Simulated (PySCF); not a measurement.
**How methods differ on the ionisation energy of Pa²⁺**

Pa²⁺ [Rn] 5f2 6d1 (high-spin determinant) → Pa³⁺ [Rn] 5f2 (high-spin determinant), as a difference of total energies. Calculation: PySCF 2.14, in cc-pVDZ-X2C; the spin-free X2C one-electron Hamiltonian (Gaussian nucleus). Correlated levels: valence and next inner shell: [Kr] 4d10 4f14 frozen. The calculations carry no spin-orbit coupling.

```csv
method,ionisation energy (eV)
UHF,17.549
MP2 (valence and next inner shell),18.117
SCS-MP2 (valence and next inner shell),17.981
CCSD (valence and next inner shell),18.106
CCSD(T) (valence and next inner shell),18.160
```

How much does correlation contribute at CCSD(T) (valence and next inner shell)?

18.160 − (17.549) = 0.611 eV, measured against UHF.

A first-order spin-orbit estimate (lowest level to lowest level, LS coupling) adds 0.239 eV.

The ground level that NIST lists for one species does not belong to the high-spin term computed here, so part of any gap is the choice of state.

Errors of the correlated levels include the incompleteness of this basis and the frozen core.

One determinant can mix LS terms or lose the atom's symmetry, so its energy needn't be that of a pure term.

For comparison: 18.6 ± 0.4 eV (semi-empirical (NIST evaluation); NIST Atomic Spectra Database, ionization energies).
